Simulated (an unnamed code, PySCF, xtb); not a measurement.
Gas-phase reaction R1 → P1, each structure at its B3LYP-D3(BJ)/def2-TZVP stationary point, reached from a drawn start; harmonic modes at that level show minima.
R1, H9NOSi2 (SMILES O.[SiH3]N[SiH3]) (charge 0, multiplicity 1):
```xyz
13

Si     1.314    -0.871     0.677
N     -0.100    -0.663    -0.321
Si    -1.690    -0.200     0.222
H      2.506    -0.924    -0.195
H      1.378     0.293     1.589
H      1.271    -2.105     1.499
H     -0.093    -1.212    -1.173
H     -2.401    -1.288     0.938
H     -2.495     0.197    -0.953
H     -1.519     0.936     1.153
O      0.688     2.054    -1.514
H      0.443     1.172    -1.194
H      0.696     2.611    -0.729
```
P1, H9NOSi2 (SMILES N[SiH3].O[SiH3]) (charge 0, multiplicity 1):
```xyz
13

Si     0.1778    -1.4943    -1.1584
N      1.6303    -0.6047    -0.9395
H      0.3884    -2.4777    -2.2427
H     -0.8850    -0.5317    -1.5554
H     -0.3401    -2.2183     0.0327
H      2.5198    -1.0778    -0.9238
H      1.6481     0.2239    -0.3650
Si    -0.6602     1.4805     1.5148
O     -1.8476     1.3770     0.3780
H     -0.4845     0.2071     2.2551
H      0.6525     1.8178     0.8999
H     -1.0583     2.5582     2.4401
H     -1.7415     0.7399    -0.3359
```

| level | reaction energy (kcal/mol) | minus MP2/CBS(aug-cc-pV(T+d)Z, aug-cc-pV(Q+d)Z) + ΔCCSD(T)/aug-cc-pV(D+d)Z |
|---|---|---|
| GFN1-xTB | -41.01 | -35.52 |
| GFN2-xTB | -16.17 | -10.68 |
| HF/aug-cc-pV(T+d)Z | -8.69 | -3.20 |
| HF/aug-cc-pV(Q+d)Z | -8.84 | -3.35 |
| SVWN5/def2-TZVPPD | -4.49 | 1.00 |
| PBE/def2-TZVPPD | -5.24 | 0.26 |
| PBE-D4/def2-TZVPPD | -4.61 | 0.88 |
| BLYP/def2-TZVPPD | -6.92 | -1.43 |
| BLYP-D4/def2-TZVPPD | -5.53 | -0.04 |
| revPBE/def2-TZVPPD | -5.44 | 0.05 |
| revPBE-D3(BJ)/def2-TZVPPD | -4.09 | 1.40 |
| revPBE-D4/def2-TZVPPD | -3.91 | 1.58 |
| r2SCAN/def2-TZVPPD | -5.73 | -0.24 |
| r2SCAN-D3(BJ)/def2-TZVPPD | -5.60 | -0.11 |
| B97M-V/def2-TZVPPD | -7.18 | -1.69 |
| B3LYP/def2-TZVPPD | -7.00 | -1.51 |
| B3LYP-D3(BJ)/def2-TZVPPD | -5.79 | -0.30 |
| B3LYP-D4/def2-TZVPPD | -5.95 | -0.46 |
| PBE0/def2-TZVPPD | -5.41 | 0.08 |
| PBE0-D3(BJ)/def2-TZVPPD | -4.87 | 0.62 |
| PBE0-D4/def2-TZVPPD | -4.91 | 0.58 |
| BHLYP/def2-TZVPPD | -7.46 | -1.97 |
| BHLYP-D3(BJ)/def2-TZVPPD | -6.31 | -0.82 |
| BHLYP-D4/def2-TZVPPD | -6.50 | -1.01 |
| M06-2X/def2-TZVPPD | -5.35 | 0.15 |
| CAM-B3LYP/def2-TZVPPD | -7.03 | -1.53 |
| CAM-B3LYP-D3(BJ)/def2-TZVPPD | -6.50 | -1.01 |
| wB97X-V/def2-TZVPPD | -5.73 | -0.23 |
| wB97M-V/def2-TZVPPD | -5.48 | 0.01 |
| B2PLYP/def2-TZVPPD | -6.24 | -0.75 |
| B2PLYP-D3(BJ)/def2-TZVPPD | -5.58 | -0.09 |
| MP2/aug-cc-pV(D+d)Z | -2.41 | 3.08 |
| MP2/aug-cc-pV(T+d)Z | -4.80 | 0.69 |
| MP2/aug-cc-pV(Q+d)Z | -5.11 | 0.38 |
| SCS-MP2/aug-cc-pV(D+d)Z | -3.24 | 2.25 |
| SCS-MP2/aug-cc-pV(T+d)Z | -5.57 | -0.07 |
| SCS-MP2/aug-cc-pV(Q+d)Z | -5.89 | -0.40 |
| CCSD/aug-cc-pV(D+d)Z | -3.20 | 2.29 |
| CCSD(T)/aug-cc-pV(D+d)Z | -2.67 | 2.82 |
| MP2/CBS(aug-cc-pV(T+d)Z, aug-cc-pV(Q+d)Z) + ΔCCSD(T)/aug-cc-pV(D+d)Z | -5.49 | 0.00 |

 The comparison column counts from a level with limits of its own.

P less R. No zero-point or thermal terms. One arrangement of each flexible species, with no search for the lowest. No counterpoise correction.

Frozen-core correlation throughout. CBS(a, b) extrapolates the correlation energy as X⁻³ and adds the Hartree–Fock energy of set b.

Programs: unnamed code (Gaussian orbitals); PySCF for M06-2X and the D3/D4 terms; xtb for the GFN methods. All values are computed, each at the level named.

The unnamed code is a program for electronic structure.
